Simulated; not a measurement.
Reactions of `CB(S)O[SiH3]`.

Computed with an electronic-structure code on PBE0-D4/def2-TZVP structures; ΔE is electronic, products minus reactants. CCSD(T)/CBS adds triple-zeta CCSD(T) − MP2 to the extrapolated MP2 energy (def2 sets, frozen cores). This one scheme is used for every species, atoms too. DFT in def2-TZVPP. No spin–orbit coupling; open shells (•) take unrestricted orbitals. Spin–orbit coupling would lower the free atoms: a little for B, C, O, S, Si. Bonds to Ge are less sure, by a few kJ/mol each and by 10 to 20 or more in all where they break to atoms, as the def2 sets lack core-valence functions. Scalar relativity is left out up to krypton. One conformer a species, not always the lowest. Close contacts that the SMILES don't draw, and that count in the energies: S···B 2.13 Å in `CB[SiH](O)S`.

| reaction | CCSD(T)/CBS(def2) (eV) |
| --- | --- |
| `CB(S)O[SiH3]` → `BO[SiH2]SC` | ? |
| `CB(S)O[SiH3]` + H₂ → `CBS` + `O[SiH3]` | 1.03 |
| `CB(S)O[SiH3]` → `[CH2]` (triplet) + `[SiH3]OBS` | 5.03 |
| `CB(S)O[SiH3]` + `CC(=O)O` → `CC(=O)O[SiH3]` + `CB(O)S` | ? |
| `CB(S)O[SiH3]` → `CB[SiH](O)S` | 1.81 |
| `CB(S)O[SiH3]` → `CB(O)S` + `[SiH2]` | ? |
| `CB(S)O[SiH3]` + `C[SiH]1[CH2][GeH2]1` → `[SiH3][SiH]1[CH2][GeH2]1` + `COB(C)S` | 1.69 |
| `CB(S)O[SiH3]` → B• + C• + 7 H• + O• + S• + Si• | 45.92 |
| `CB(S)O[SiH3]` + HCl → `[SiH3]OB(S)Cl` + CH₄ | -0.85 |
| `CB(S)O[SiH3]` + H₂S → `[SiH3]OB(S)S` + CH₄ | -0.65 |

(1) Fill in the missing values. (Best estimate.)

Largest T1 diagnostic: 0.015, for `CC(=O)O`.

## Answers

(1) The calculation gave: `CB(S)O[SiH3]` → `BO[SiH2]SC`: +0.75 eV; `CB(S)O[SiH3]` + `CC(=O)O` → `CC(=O)O[SiH3]` + `CB(O)S`: +0.04 eV; `CB(S)O[SiH3]` → `CB(O)S` + `[SiH2]`: +3.33 eV.

Wall times of runs on species here (2 to 12 atoms): PBE0-D4/def2-TZVPP single point (20 runs), 0.05 to 7.5 s each; PBE0-D4/def2-TZVP vibrational analysis (15 runs), 0.15 s to 3.1 min each. They ran on 2 to 4 threads of various AMD EPYC and Arm Neoverse processors (where recorded). Some hosts were shared with other jobs. The program was a development build.
